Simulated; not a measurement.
Method: the program with PBE0-D3(BJ)/def2-TZVP. In this run the bonds changed from the drawn structure O=C[Si]Cl. No frequencies were computed at this level; a stability line speaks of the orbitals, not of the geometry.

Input:
```yaml
crystal:
  periodic: [false, false, false]
  atoms:
    - { symbol: O, position_ang: [-1.504936, -0.743121, -0.472029] }
    - { symbol: C, position_ang: [-0.709268, 0.041111, -0.019015] }
    - { symbol: Si, position_ang: [0.852136, -0.462662, 1.03241] }
    - { symbol: Cl, position_ang: [2.258568, 0.028382, -0.392275] }
    - { symbol: H, position_ang: [-0.896501, 1.136289, -0.149091] }
basis:
  gaussian: { orbitals: def2-tzvp }
hamiltonian:
  xc: pbe0
  dispersion: d3bj
relax:
  max_steps: 150
```

Output:

```
Functional definition: PBE0
911 factors; their error is unknown
mean field evaluation 1: about -23485.8153 eV, gradient 4.7e1 eV
mean field evaluation 2: about -23431.7059 eV, gradient 1.3e2 eV
mean field evaluation 4: about -23490.2468 eV, gradient 1.1e1 eV
mean field evaluation 8: about -23490.5469 eV, gradient 1.8e-1 eV
mean field evaluation 16: about -23490.6217 eV, gradient 6.2e-4 eV
mean field -23490.62167897 eV, -863.2644241871 hartree, gradient 2.1e-5 eV, S^2 0.000000; 0 other end points of the search recorded, 0 dependent functions left out
reference -23490.62170435 eV, -863.2644251195 hartree; 23, 23 occupied and 119, 119 virtual orbitals, 911 factors
relax step   1: F+E_penalty+E_count = -23490.73223916 eV  Δ(F+E_penalty+E_count) = +0.000e0 eV  max|allowed force component| = 3.323e-1 eV/Å  Δτ_max = 0.0000 Å  (31 SCF iters, accepted)
these checks for a lower state are left out or cut short: starts, cluster_reference, orbital_swaps, neighbouring_geometries, increment
911 factors; their error is unknown
mean field -23490.63883448 eV, -863.2650546403 hartree, gradient 7.1e-5 eV, S^2 0.000000; 0 other end points of the search recorded, 0 dependent functions left out
reference -23490.63886002 eV, -863.2650555788 hartree; 23, 23 occupied and 119, 119 virtual orbitals, 911 factors
relax step   2: F+E_penalty+E_count = -23490.75055421 eV  Δ(F+E_penalty+E_count) = -1.832e-2 eV  max|allowed force component| = 6.419e-1 eV/Å  Δτ_max = 0.0782 Å  (34 SCF iters, accepted)
these checks for a lower state are left out or cut short: starts, cluster_reference, orbital_swaps, neighbouring_geometries, increment
911 factors; their error is unknown
mean field evaluation 32: about -23490.6527 eV, gradient 3.4e-3 eV
mean field -23490.65266451 eV, -863.2655628846 hartree, gradient 9.5e-6 eV, S^2 0.000000; 0 other end points of the search recorded, 0 dependent functions left out
reference -23490.65269017 eV, -863.2655638276 hartree; 23, 23 occupied and 119, 119 virtual orbitals, 911 factors
relax step   3: F+E_penalty+E_count = -23490.76491946 eV  Δ(F+E_penalty+E_count) = -1.437e-2 eV  max|allowed force component| = 4.843e-1 eV/Å  Δτ_max = 0.0358 Å  (34 SCF iters, accepted)
these checks for a lower state are left out or cut short: starts, cluster_reference, orbital_swaps, neighbouring_geometries, increment
911 factors; their error is unknown
mean field -23490.65799250 eV, -863.2657586844 hartree, gradient 1.0e-5 eV, S^2 0.000000; 0 other end points of the search recorded, 0 dependent functions left out
reference -23490.65801822 eV, -863.2657596297 hartree; 23, 23 occupied and 119, 119 virtual orbitals, 911 factors
relax step   4: F+E_penalty+E_count = -23490.77023233 eV  Δ(F+E_penalty+E_count) = -5.313e-3 eV  max|allowed force component| = 4.248e-1 eV/Å  Δτ_max = 0.0082 Å  (36 SCF iters, accepted)
these checks for a lower state are left out or cut short: starts, cluster_reference, orbital_swaps, neighbouring_geometries, increment
911 factors; their error is unknown
mean field -23490.69447970 eV, -863.2670995642 hartree, gradient 1.4e-5 eV, S^2 0.000000; 0 other end points of the search recorded, 0 dependent functions left out
reference -23490.69450587 eV, -863.2671005260 hartree; 23, 23 occupied and 119, 119 virtual orbitals, 911 factors
relax step   5: F+E_penalty+E_count = -23490.80640680 eV  Δ(F+E_penalty+E_count) = -3.617e-2 eV  max|allowed force component| = 8.780e-1 eV/Å  Δτ_max = 0.1331 Å  (38 SCF iters, accepted)
these checks for a lower state are left out or cut short: starts, cluster_reference, orbital_swaps, neighbouring_geometries, increment
911 factors; their error is unknown
mean field -23490.71169063 eV, -863.2677320545 hartree, gradient 1.6e-5 eV, S^2 0.000000; 0 other end points of the search recorded, 0 dependent functions left out
reference -23490.71171686 eV, -863.2677330183 hartree; 23, 23 occupied and 119, 119 virtual orbitals, 911 factors
relax step   6: F+E_penalty+E_count = -23490.82329308 eV  Δ(F+E_penalty+E_count) = -1.689e-2 eV  max|allowed force component| = 4.848e-1 eV/Å  Δτ_max = 0.0436 Å  (35 SCF iters, accepted)
these checks for a lower state are left out or cut short: starts, cluster_reference, orbital_swaps, neighbouring_geometries, increment
911 factors; their error is unknown
mean field -23490.74124866 eV, -863.2688182919 hartree, gradient 1.3e-5 eV, S^2 0.000000; 0 other end points of the search recorded, 0 dependent functions left out
reference -23490.74127479 eV, -863.2688192522 hartree; 23, 23 occupied and 119, 119 virtual orbitals, 911 factors
relax step   7: F+E_penalty+E_count = -23490.85234254 eV  Δ(F+E_penalty+E_count) = -2.905e-2 eV  max|allowed force component| = 3.402e-1 eV/Å  Δτ_max = 0.1151 Å  (32 SCF iters, accepted)
these checks for a lower state are left out or cut short: starts, cluster_reference, orbital_swaps, neighbouring_geometries, increment
911 factors; their error is unknown
mean field evaluation 64: about -23490.0147 eV, gradient 1.4e1 eV
mean field -23490.78140497 eV, -863.2702940092 hartree, gradient 1.3e-5 eV, S^2 0.000000; 0 other end points of the search recorded, 0 dependent functions left out
reference -23490.78143026 eV, -863.2702949386 hartree; 23, 23 occupied and 119, 119 virtual orbitals, 911 factors
relax step   8: F+E_penalty+E_count = -23490.89229967 eV  Δ(F+E_penalty+E_count) = -3.996e-2 eV  max|allowed force component| = 1.251e0 eV/Å  Δτ_max = 0.1942 Å  (38 SCF iters, accepted)
these checks for a lower state are left out or cut short: starts, cluster_reference, orbital_swaps, neighbouring_geometries, increment
911 factors; their error is unknown
mean field -23490.80361880 eV, -863.2711103524 hartree, gradient 1.5e-5 eV, S^2 0.000000; 0 other end points of the search recorded, 0 dependent functions left out
reference -23490.80364376 eV, -863.2711112696 hartree; 23, 23 occupied and 119, 119 virtual orbitals, 911 factors
relax step   9: F+E_penalty+E_count = -23490.91217927 eV  Δ(F+E_penalty+E_count) = -1.988e-2 eV  max|allowed force component| = 1.289e0 eV/Å  Δτ_max = 0.1168 Å  (39 SCF iters, accepted)
these checks for a lower state are left out or cut short: starts, cluster_reference, orbital_swaps, neighbouring_geometries, increment
911 factors; their error is unknown
mean field -23490.83586519 eV, -863.2722953854 hartree, gradient 1.6e-5 eV, S^2 0.000000; 0 other end points of the search recorded, 0 dependent functions left out
reference -23490.83588974 eV, -863.2722962874 hartree; 23, 23 occupied and 119, 119 virtual orbitals, 911 factors
relax step  10: F+E_penalty+E_count = -23490.94414123 eV  Δ(F+E_penalty+E_count) = -3.196e-2 eV  max|allowed force component| = 1.190e0 eV/Å  Δτ_max = 0.1329 Å  (37 SCF iters, accepted)
these checks for a lower state are left out or cut short: starts, cluster_reference, orbital_swaps, neighbouring_geometries, increment
911 factors; their error is unknown
mean field -23490.85862953 eV, -863.2731319595 hartree, gradient 2.0e-5 eV, S^2 0.000000; 0 other end points of the search recorded, 0 dependent functions left out
reference -23490.85865423 eV, -863.2731328672 hartree; 23, 23 occupied and 119, 119 virtual orbitals, 911 factors
relax step  11: F+E_penalty+E_count = -23490.96676798 eV  Δ(F+E_penalty+E_count) = -2.263e-2 eV  max|allowed force component| = 4.523e-1 eV/Å  Δτ_max = 0.0516 Å  (33 SCF iters, accepted)
these checks for a lower state are left out or cut short: starts, cluster_reference, orbital_swaps, neighbouring_geometries, increment
911 factors; their error is unknown
mean field evaluation 96: about -23490.7871 eV, gradient 3.8e-2 eV
mean field -23490.85951281 eV, -863.2731644195 hartree, gradient 1.6e-5 eV, S^2 0.000000; 0 other end points of the search recorded, 0 dependent functions left out
reference -23490.85953750 eV, -863.2731653266 hartree; 23, 23 occupied and 119, 119 virtual orbitals, 911 factors
relax step  12: F+E_penalty+E_count = -23490.96750335 eV  Δ(F+E_penalty+E_count) = -7.354e-4 eV  max|allowed force component| = 2.194e-1 eV/Å  Δτ_max = 0.0382 Å  (32 SCF iters, accepted)
these checks for a lower state are left out or cut short: starts, cluster_reference, orbital_swaps, neighbouring_geometries, increment
911 factors; their error is unknown
mean field -23490.86160271 eV, -863.2732412216 hartree, gradient 1.5e-5 eV, S^2 0.000000; 0 other end points of the search recorded, 0 dependent functions left out
reference -23490.86162741 eV, -863.2732421293 hartree; 23, 23 occupied and 119, 119 virtual orbitals, 911 factors
relax step  13: F+E_penalty+E_count = -23490.96975505 eV  Δ(F+E_penalty+E_count) = -2.252e-3 eV  max|allowed force component| = 3.679e-2 eV/Å  Δτ_max = 0.0200 Å  (33 SCF iters, accepted)
these checks for a lower state are left out or cut short: starts, cluster_reference, orbital_swaps, neighbouring_geometries, increment
911 factors; their error is unknown
mean field -23490.86163067 eV, -863.2732422492 hartree, gradient 1.5e-5 eV, S^2 0.000000; 0 other end points of the search recorded, 0 dependent functions left out
reference -23490.86165537 eV, -863.2732431569 hartree; 23, 23 occupied and 119, 119 virtual orbitals, 911 factors
relax step  14: F+E_penalty+E_count = -23490.96978621 eV  Δ(F+E_penalty+E_count) = -3.116e-5 eV  max|allowed force component| = 1.359e-2 eV/Å  Δτ_max = 0.0018 Å  (34 SCF iters, accepted)
these checks for a lower state are left out or cut short: starts, cluster_reference, orbital_swaps, neighbouring_geometries, increment
911 factors; their error is unknown
mean field -23490.86164367 eV, -863.2732427269 hartree, gradient 1.5e-5 eV, S^2 0.000000; 0 other end points of the search recorded, 0 dependent functions left out
reference -23490.86166837 eV, -863.2732436347 hartree; 23, 23 occupied and 119, 119 virtual orbitals, 911 factors
relax step  15: F+E_penalty+E_count = -23490.96979507 eV  Δ(F+E_penalty+E_count) = -8.860e-6 eV  max|allowed force component| = 5.112e-3 eV/Å  Δτ_max = 0.0014 Å  (34 SCF iters, accepted)
911 factors; their error is unknown
mean field evaluation 128: about -23490.8616 eV, gradient 1.5e-5 eV
mean field -23490.86164367 eV, -863.2732427269 hartree, gradient 1.5e-5 eV, S^2 0.000000; 1 other end points of the search recorded, 0 dependent functions left out
reference -23490.86166837 eV, -863.2732436347 hartree; 23, 23 occupied and 119, 119 virtual orbitals, 911 factors
Total energy: -23490.96981977 eV, -863.2772181254 hartree
Atom 0 at    -0.899116    -0.790347    -0.337247 Å, force    -0.001337    -0.003690    -0.001638 eV/Å
Atom 1 at    -0.679327     0.352668     0.076856 Å, force     0.001659     0.005112     0.003119 eV/Å
Atom 2 at     0.667477    -0.614557     0.976333 Å, force     0.001751    -0.001603    -0.000073 eV/Å
Atom 3 at     2.181670    -0.152016    -0.424564 Å, force     0.000107    -0.000179     0.000516 eV/Å
Atom 4 at    -1.270704     1.204251    -0.291378 Å, force    -0.002180     0.000361    -0.001925 eV/Å
Dipole moment:    -0.394166     0.334874     0.101305 e Å
```

Cost: very roughly 50 core-seconds.
